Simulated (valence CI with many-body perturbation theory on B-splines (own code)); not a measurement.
## Level structure of Cf48+

Method: relativistic CI+MBPT: four valence electrons over a frozen Dirac-Fock core [Kr] 4d10, a basis of 7 s, 7 p, 7 d, 7 f, 4 g, 2 h functions for each j, with the one-electron correlation potential Σ1 (screened to all orders), the two-electron term Σ2, the three-electron term Σ3, Breit, model QED; selected single and double excitations, second order for the rest, scaled by the run's own slope (own B-spline code, finite nucleus).

No measured spectrum was set against this ion. As an estimate, large intervals hold to a few tenths of a per cent, small ones and those within an open d or f shell to about a per cent. The list stops below the first excitations out of the core.

Levels 91 to 107 of 107, with energies above the lowest level, (4f5/2^4) J=4. "Leading %" is the weight of the configuration and term that name the level; weights of strongly mixed levels are sums over their largest components and can fall short. In the jj column 3d3/2^4 stands for four electrons in 3d with j = 3/2. Lifetimes count E1, E2, E3, M1 and M2 decay at the calculated energies, and are blank where another channel may lead or the interval is too uncertain; long ones can be off by a factor of two.

| No. | Configuration | Term | J | E (cm⁻¹) | Leading % | Lifetime | Second component | g | Leading jj |
| --- | --- | --- | --- | --- | --- | --- | --- | --- | --- |
| 91 | 4f4 | 3F | 2 | 660620 | 53 |  | 31 % 4f4 3P | 0.993 | 4f5/2 4f7/2^3 (70 %) |
| 92 | 4f4 | 3K | 8 | 661140 | 48 | 4.22 μs | 18 % 4f4 5I | 1.096 | 4f7/2^4 (95 %) |
| 93 | 4f4 | 3P | 0 | 678280 | 68 |  | 32 % 4f4 1S |  | 4f5/2 4f7/2^3 (61 %) |
| 94 | 4f4 | 1H | 5 | 709340 | 36 | 4.77 μs | 29 % 4f4 3G | 1.065 | 4f7/2^4 (70 %) |
| 95 | 4f4 | 1G | 4 | 710440 | 64 |  | 21 % 4f4 3F | 1.050 | 4f5/2 4f7/2^3 (56 %) |
| 96 | 4f4 | 1D | 2 | 712100 | 31 | 4.19 μs | 22 % 4f4 3D | 1.090 | 4f7/2^4 (93 %) |
| 97 | 4f4 | 3F | 3 | 722900 | 70 |  | 16 % 4f4 3D | 1.082 | 4f5/2 4f7/2^3 (99 %) |
| 98 | 4f4 | 1I | 6 | 727970 | 67 |  | 20 % 4f4 3H | 1.022 | 4f5/2 4f7/2^3 (92 %) |
| 99 | 4f4 | 3P | 1 | 752800 | 86 |  | 12 % 4f4 3D | 1.375 | 4f5/2 4f7/2^3 (97 %) |
| 100 | 4f4 | 3H | 5 | 753210 | 58 |  | 33 % 4f4 1H | 1.027 | 4f5/2 4f7/2^3 (82 %) |
| 101 | 4f4 | 1D | 2 | 773460 | 55 |  | 28 % 4f4 3P | 1.130 | 4f7/2^4 (40 %) |
| 102 | 4f4 | 3H | 6 | 784240 | 54 | 3.40 μs | 18 % 4f4 1I | 1.109 | 4f7/2^4 (86 %) |
| 103 | 4f4 | 1S | 0 | 788150 | 68 |  | 28 % 4f4 3P |  | 4f5/2^2 4f7/2^2 (50 %) |
| 104 | 4f4 | 3F | 4 | 790000 | 43 | 3.38 μs | 25 % 4f4 1G | 1.126 | 4f7/2^4 (88 %) |
| 105 | 4f4 | 1G | 4 | 812510 | 40 | 3.97 μs | 26 % 4f4 3G | 1.028 | 4f7/2^4 (67 %) |
| 106 | 4f4 | 1D | 2 | 881460 | 57 | 3.65 μs | 19 % 4f4 3D | 1.029 | 4f7/2^4 (58 %) |
| 107 | 4f4 | 1S | 0 | 991980 | 62 | 2.47 μs | 36 % 4f4 3P |  | 4f7/2^4 (70 %) |

Timing: the run behind this needed 2.8 min on one thread of Intel Xeon at 2.3 GHz. The host was shared with other jobs.
